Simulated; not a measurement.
Removal energies from the meitnerium ion Mt12+, [Hg] 5f14 6p3, by Delta-SCF beside the eigenvalue of the level emptied. All-electron calculation, scalar-relativistic Kohn-Sham, r2SCAN, spin-polarised, spherical densities, finite nucleus; meta-GGA in the generalised Kohn-Sham scheme; Fermi nuclear charge, rms radius of each element as measured or else 0.836 A^(1/3) + 0.57 fm. Program: a radial shooting solver on a logarithmic mesh with Libxc functionals. Open shells are filled with parallel spins first.

| removed from | final configuration | Delta-SCF (eV) | -eigenvalue (eV) |
|---|---|---|---|
| 6p | [Hg] 5f14 6p2 | 238.97 | 229.91 |
| 5f | [Hg] 5f13 6p3 | 251.25 | 238.11 |
| 6s | [Xe] 4f14 5d10 5f14 6s1 6p3 | 304.73 | 294.62 |
| 5d | [Xe] 4f14 5d9 5f14 6s2 6p3 | 439.50 | 425.38 |

Timing: 5 timed runs behind this needed 0.42 to 0.51 s of wall time each (median 0.43 s), on one thread (processor not recorded).
